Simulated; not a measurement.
Input:
A basis named .json is the Basis Set Exchange file of that set.

Input:
```yaml
crystal:
  periodic: [false, false, false]
  atoms:
    - {symbol: Si, position_ang: [-0.00000000, -0.00000000, -1.07781535]}
    - {symbol: Cl, position_ang: [0.00000000, 0.00000000, 0.88761264]}
basis:
  gaussian:
    orbitals: aug-cc-pV_D+d_Z.json
total_charge: 1
magnetization: {spin_polarized: false}
correlation: {method: ccsd_t, electrons: outside_noble_gas}
output: {forces: true}
```

**Question.** What final total energy does it print?

**Answer.** -748.41741 Eh (CCSD(T)/aug-cc-pV(D+d)Z). The basis has 64 functions.
